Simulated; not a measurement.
`[CH3][Ga]([CH3])[TeH]` + NH₃ → `[CH3][Ga]([CH3])[NH2]` + H₂Te  (ligand exchange at a Ga–Te bond)

Isolated molecules relaxed with PBE0-D4/def2-TZVP; ΔE leaves out vibrations. CBS: MP2 limit from def2 TZ/QZ plus the TZ coupled-cluster correction, frozen cores. This one scheme is used for every species. Functionals use def2-TZVPP. B3LYP here is the variant with VWN-RPA as its local correlation; programs differ in this. HSE06 is defined as in plane-wave codes. Elements past krypton have def2 core potentials. For Ga, Te outer-core shells are correlated without core-valence functions, which leaves a few kJ/mol of doubt a bond. Scalar relativity is left out up to krypton. Each species was taken in one conformer, which may not be the lowest.

Q: Is it downhill or uphill in electronic energy at CCSD(T)/CBS, and by how much? (Estimate.)

A: the program gave: Uphill: ΔE = +76.2 kJ/mol.

Q: What do these levels give: revPBE-D4, HSE06-D4, BHLYP-D4, revPBE, r2SCAN, B3LYP, r2SCANh, HSE06, HF/def2-TZVPP, MP2/def2-TZVPP, SCS-MP2/def2-TZVPP, MP2/def2-QZVPP? (Estimate.)

A: the program gave: revPBE-D4 79.4, HSE06-D4 83.6, BHLYP-D4 80.7, revPBE 79.0, r2SCAN 76.8, B3LYP 71.7, r2SCANh 78.0, HSE06 80.7, HF/def2-TZVPP 75.1, MP2/def2-TZVPP 79.2, SCS-MP2/def2-TZVPP 73.5, MP2/def2-QZVPP 81.2 kJ/mol.

Largest T1 diagnostic among the species: 0.012.

Leaving LDA and LC-ωPBE aside and taking each functional with its dispersion term where it has one, the values, not all of them listed here, spread over 16.4 kJ/mol, from CAM-B3LYP-D4 to HSE06-D4. LDA lies −7.9 kJ/mol from PBE without D4. The D4 term adds +4.7 kJ/mol with B3LYP and +2.7 kJ/mol with PBE0; it sums over pairs of atoms, weighted by their polarisabilities, and B3LYP, whose exchange is more repulsive, gets the larger term. At CCSD(T), def2-SVP lies −11.1 kJ/mol from the extrapolated value and def2-TZVPP −4.3 kJ/mol.

Wall-clock times of runs on species here (3 to 12 atoms): revPBE-D4/def2-TZVPP single point (4 runs), 0.3 to 2.6 s each; HSE06-D4/def2-TZVPP single point (2 runs), 0.35 to 3.5 s each; BHLYP-D4/def2-TZVPP single point (4 runs), 0.3 to 4.3 s each; CCSD(T)/def2-SVP single point (4 runs), 0.25 to 14 s each; PBE0-D4/def2-TZVP relaxation (4 runs), 1.4 to 47 s each; CCSD(T)/def2-TZVPP single point (4 runs), 0.75 s to 5.8 min each. They ran on 2 to 4 threads of AMD EPYC 7R13 (where recorded). Some hosts were shared with other jobs. The program was a development build.
